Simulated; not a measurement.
Cn I, 112 electrons, occupied as [Rn] 5f14 6d10 7s2 (a chosen configuration; the ground configuration is not known).

Method: Dirac Kohn-Sham, exchange-only PBE, spin-unpolarised, spherical densities, point nucleus; computed with a radial shooting solver on a logarithmic mesh with Libxc functionals.

Energy parts (eV):
total: -1293006.43
kinetic: 1894877.03
electron-nucleus: -3629135.38
Hartree: 460277.70
exchange: -19025.78

Orbitals (lengths in bohr, moments of r in powers of bohr; <r^-3> diverges for s and p1/2):
orbital  occ.  eigenvalue (eV)      <r^2>       <r>  <r^-3>   <1/r>  small-component weight
1s1/2       2        -192963.5  0.0001385  0.009718       -   192.6                2.09e-01
2s1/2       2        -39213.24   0.001972   0.03995       -   51.46                5.16e-02
2p1/2       2        -37959.63   0.001280   0.03114       -   51.00                5.17e-02
2p3/2       4        -27051.16   0.002434   0.04462   74080   28.75                3.88e-02
3s1/2       2        -10486.68    0.01309    0.1062       -   17.86                1.81e-02
3p1/2       2        -9936.194    0.01150   0.09848       -   17.65                1.80e-02
3p3/2       4        -7297.711    0.01751    0.1225   20130   11.71                1.42e-02
3d3/2       4        -6533.977    0.01281    0.1044    3648   11.61                1.41e-02
3d5/2       6        -6086.608    0.01432    0.1109    2427   10.75                1.33e-02
4s1/2       2        -2986.314    0.05903    0.2281       -   7.542                7.03e-03
4p1/2       2        -2728.922    0.05758    0.2243       -   7.385                6.91e-03
4p3/2       4        -1977.748    0.08180    0.2682    5901   5.374                5.43e-03
4d3/2       4        -1606.677    0.07763    0.2596    1046   5.206                5.20e-03
4d5/2       6        -1486.335    0.08447    0.2711   670.4   4.899                4.90e-03
4f5/2       6        -999.3139    0.07236    0.2504   182.4   4.685                4.55e-03
4f7/2       8        -963.9367    0.07536    0.2558   165.1   4.571                4.43e-03
5s1/2       2        -768.8143     0.2287    0.4519       -   3.464                2.66e-03
5p1/2       2        -656.4505     0.2386    0.4605       -   3.334                2.53e-03
5p3/2       4        -441.7265     0.3357    0.5468    1679   2.556                1.93e-03
5d3/2       4        -286.4871     0.3793    0.5785   268.6   2.352                1.69e-03
5d5/2       6        -256.3544     0.4135    0.6042   168.3   2.225                1.57e-03
5f5/2       6         -73.7323     0.5760    0.7036   33.68   1.850                1.14e-03
5f7/2       8         -67.4273     0.6047    0.7207   29.91   1.801                1.09e-03
6s1/2       2        -135.1181     0.9558    0.9261       -   1.530                7.86e-04
6p1/2       2         -95.4606      1.104    0.9930       -   1.405                6.83e-04
6p3/2       4         -51.3084      1.706     1.233   319.1   1.067                4.49e-04
6d3/2       4          -9.0642      3.289     1.675   29.88  0.7820                2.44e-04
6d5/2       6          -5.9203      4.060     1.847   16.63  0.7104                2.03e-04
7s1/2       2          -8.6142      7.034     2.480       -  0.5214                1.05e-04
7p1/2       0          -2.1063      15.27     3.570       -  0.3647                4.77e-05

The highest occupied level is 6d5/2 at -5.920 eV. The density falls to 0.001 e/bohr^3 at r = 4.37 bohr.

Time and hardware: the calculation behind this took 0.3 s (wall time) on one thread of Intel Xeon Platinum 8488C. The host was shared with other jobs.
